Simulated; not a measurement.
The same ligand exchange along the group Mg, Zn, Cd.

Calculated with an electronic-structure code (gas phase, PBE0-D4/def2-TZVP geometries, no zero-point term in ΔE). CCSD(T)/CBS adds triple-zeta CCSD(T) − MP2 to the extrapolated MP2 energy (def2 sets, frozen cores). This one scheme is used for every species. Functionals use def2-TZVPP. Elements past krypton have def2 core potentials. For Cd, Mg outer-core shells are correlated without core-valence functions, which leaves a few kJ/mol of doubt a bond. Scalar relativity is left out up to krypton. Each species was taken in one conformer, which may not be the lowest.

```
                                                                                         reaction  LDA (SPW92) (kJ/mol)
`[SiH3][O][Mg][O][SiH3]` + `[OH][Al]([OH])[Cl]` → `[OH][Al]([Cl])[O][SiH3]` + `[OH][Mg][O][SiH3]`                    15
`[SiH3][O][Zn][O][SiH3]` + `[OH][Al]([OH])[Cl]` → `[OH][Al]([Cl])[O][SiH3]` + `[OH][Zn][O][SiH3]`                    -2
`[SiH3][O][Cd][O][SiH3]` + `[OH][Al]([OH])[Cl]` → `[OH][Al]([Cl])[O][SiH3]` + `[OH][Cd][O][SiH3]`                    -3
```

(1) Give the CCSD(T)/CBS values in the same order. (Estimate.)

Largest T1 diagnostic: 0.016, for `[OH][Zn][O][SiH3]`.

Answers

(1) Computed: 17, -1, -3 kJ/mol.

Wall times of runs on species here: PBE0-D4/def2-TZVP vibrational analysis (8 runs), 53 s to 2.7 min each. They ran on 2 to 4 threads of various AMD EPYC and Arm Neoverse processors (where recorded), plus one NVIDIA H100 GPU for 2 of the runs. Some shared hosts and GPUs; development build.
